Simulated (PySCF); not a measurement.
Mean harmonic wavenumber (cm⁻¹) of eight silicon and germanium compounds: PBE-D3(BJ) beside PBE0-D3(BJ), computed with PySCF for isolated molecules in the bases named; differences from unrounded values. The eight are the first of their class met in an unordered collection, after screening for sound electronic states; none was chosen by its value. Each level has its own optimised geometry.

| molecule | basis | PBE0-D3(BJ) | PBE-D3(BJ) | difference |
|---|---|---|---|---|
| ClH5O2Si2, SMILES O[SiH](O)[SiH2]Cl | def2-SVP | 1045 | 1007 | -38 |
| Ge(H)2(Cl)(Et) (C2H7ClGe), SMILES C[CH2][GeH2][Cl] | def2-SVP | 1346 | 1302 | -45 |
| CH6ClNSi3, SMILES [SiH2]1N=C[Si@H](Cl)[SiH2]1 | def2-SVP | 970 | 933 | -37 |
| CH9NOSi3, SMILES [SiH3][C@H]1N[SiH2]O[SiH2]1 | def2-SVP | 1111 | 1071 | -40 |
| C2H6N2Si, SMILES C#C[SiH](N)N | def2-SVP | 1314 | 1270 | -43 |
| Ge(H)2(Cl)(OMe) (CH₅ClGeO), SMILES [Cl][GeH2][O]C | def2-SVP | 1246 | 1199 | -47 |
| C3H4O2Si, SMILES C1(=C)[SiH2]C(O1)=O | def2-SVP | 1139 | 1091 | -48 |
| SiF₂ClBr, SMILES F[Si](F)(Cl)Br | def2-SVP | 460 | 441 | -18 |

PBE-D3(BJ) lies below PBE0-D3(BJ) in 8 and above it in 0 of the eight; the mean signed difference is -40 and the largest -48 cm⁻¹.
